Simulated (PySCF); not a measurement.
# How the electrostatic solvation energy scales with the dielectric constant

System: HF₃OSi (SMILES O[Si](F)(F)F), singlet, at a GFN2-xTB geometry. Level: PBE/6-31G (PySCF). Sums are taken with unrounded values, so a last digit can differ.

IEF-PCM at a fixed geometry gives E(solvent) - E(gas) = -8.31 kcal/mol in water (ε = 78.3553). Other solvents: dimethylsulfoxide (ε = 46.826), acetonitrile (ε = 35.688), tetrahydrofuran (ε = 7.4257).

Problem. Estimate the other solvents by scaling with f(ε) = (ε - 1)/(2ε + 1) (Onsager, for a dipole).

Solution. f = 0.4905 for water; each estimate is -8.31 × f(ε)/0.4905.
| solvent | f(ε) | estimate (kcal/mol) | IEF-PCM run (kcal/mol) |
|---|---|---|---|
| dimethylsulfoxide | 0.4842 | -8.20 | -8.19 |
| acetonitrile | 0.4793 | -8.12 | -8.10 |
| tetrahydrofuran | 0.4054 | -6.87 | -6.77 |
The scaling leaves out higher multipoles, the cavity's shape and the solute's polarisation. Cavity and dispersion terms are in neither column.
